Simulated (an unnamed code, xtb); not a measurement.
Breaking the Si3–H4 bond in H4PbSi (SMILES [SiH3][PbH]) (multiplicity 1 held, fragments rigid). Energies count from the point at 1.489 Å.
Geometry at that point (charge 0, multiplicity 1):
```xyz
6

Pb     0.013     0.355     0.331
H     -0.430     1.475    -1.080
Si    -0.033    -1.727    -1.466
H      0.953    -1.499    -2.558
H     -1.376    -1.843    -2.099
H      0.281    -3.051    -0.864
```

```csv
level,energy at R = 4.765 Å (eV),cost
GFN2-xTB,3.775,-
R-HF/def2-SVP,6.876,-
R-MP2/def2-SVP,4.955,-
R-SCS-MP2/def2-SVP,4.634,-
U-SCS-MP2/def2-SVP,3.639,-
U-CCSD/def2-SVP,3.594,-
R-CCSD(T)/def2-SVP,3.014,-
U-CCSD(T)/def2-SVP,3.585,-
R-CCSDT/def2-SVP,3.587,-
R-CCSDT(Q)/def2-SVP,3.536,-
"CASSCF(2,2)/def2-SVP",3.421,-
"SC-NEVPT2 on CASSCF(2,2)/def2-SVP",3.508,×1
"FIC-NEVPT4(SD) on CASSCF(2,2)/def2-SVP",3.605,×1
"FIC-MRCISD+Q on CASSCF(2,2)/def2-SVP",3.628,×1
```

The rows run from 3.014 (R-CCSD(T)/def2-SVP) to 6.876 eV (R-HF/def2-SVP). In def2-SVP the value moves R-HF 6.876, R-MP2 4.955, R-CCSD(T) 3.014, a shift of -3.862 from R-HF to R-CCSD(T). At this stretch R-CCSD(T) on its closed-shell reference falls too low (U-CCSD(T) gives 3.585, R-CCSDT 3.587 and FIC-MRCISD+Q 3.628 eV), while R-HF and R-MP2 end too high: these are failures of the methods, not the bond's true energy.

Restricted levels (R-, RO-) in cc, def2 and unpolarised 6-31G sets keep to the state of the molecule at rest. Unrestricted levels (U-) break spin symmetry where that is lower. Active spaces are followed from a long bond inwards. Curves can end on different states.

Correlated levels freeze the cores. Filled d and f shells under p-block atoms count as core.

Doubts at one or more of the structures used: a restricted determinant that unrestricted orbitals would lower (R-HF/def2-SVP, R-MP2/def2-SVP, R-SCS-MP2/def2-SVP, R-CCSD(T)/def2-SVP, R-CCSDT/def2-SVP, R-CCSDT(Q)/def2-SVP); a spin-contaminated determinant (U-SCS-MP2/def2-SVP, U-CCSD/def2-SVP, U-CCSD(T)/def2-SVP); other coupled-cluster roots lie near (R-CCSD(T)/def2-SVP, R-CCSDT/def2-SVP, R-CCSDT(Q)/def2-SVP); T1 above 0.05 (R-CCSD(T)/def2-SVP, R-CCSDT/def2-SVP, R-CCSDT(Q)/def2-SVP).

The values were computed with the unnamed code (Gaussian orbitals); xtb for the GFN methods.  In def2 rows elements past Kr take small-core potentials, without spin–orbit coupling. The GFN methods have no spin term and hold the electronic entropy of 300 K.

Costs are rough ratios of core time to FIC-NEVPT4(SD) on CASSCF(2,2)/def2-SVP (about 2.8 s over the structures, on one shared machine); a dash marks a level with no comparable run of its own.

The unnamed code is an electronic-structure program.
